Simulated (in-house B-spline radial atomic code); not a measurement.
**Ionising Db²⁺ with different functionals**

Computed with a B-spline radial code for spherical atoms: four-component Dirac-Coulomb Hamiltonian, Fermi nucleus of rms radius 5.95995 fm, spin-restricted, spherical fractional occupations for the functionals. The ionisation energy is the difference of two self-consistent energies, [Rn] 5f14 6d2 7s1 → [Rn] 5f14 6d2, without Breit or QED terms; ε is the level of the shell that loses the electron (mean over j).

Hybrids are left out here: with spherical fractional occupations of an open shell their exact exchange keeps a self-interaction that integer-occupation calculations don't have.

| method | rung | ΔSCF (eV) | -ε(7s) (eV) |
| --- | --- | --- | --- |
| LDA VWN5 | LDA | 24.86 | 20.99 |
| relativistic LDA | LDA | 24.77 | 20.91 |
| LDA PW92 | LDA | 24.86 | 20.99 |
| LDA exchange-only | LDA | 23.72 | 19.85 |
| PBE | GGA | 24.47 | 20.63 |
| PBEsol | GGA | 24.48 | 20.68 |
| BLYP | GGA | ? | ? |
| RPBE | GGA | 24.30 | 20.47 |
| PW91 | GGA | 24.54 | 20.70 |
| BP86 | GGA | 24.64 | 20.84 |
| AM05 | GGA | ? | ? |
| OLYP | GGA | 24.10 | 20.23 |

What does AM05 give?

ΔSCF 24.43 eV, and -ε(7s) = 20.62 eV.

What does BLYP give?

ΔSCF 24.58 eV, and -ε(7s) = 20.66 eV.

How do they compare with the NIST value?

NIST lists 23 eV ± 1.6 (tabulated theory, ground level to ground level). Errors run from +0.62 to +1.76 eV; all lie within about twice that uncertainty, so the table can't rank the methods.

Run times: 12 timed runs behind this needed 4.4 to 4.8 s of wall time each (median 4.5 s), on one thread (processor not recorded).
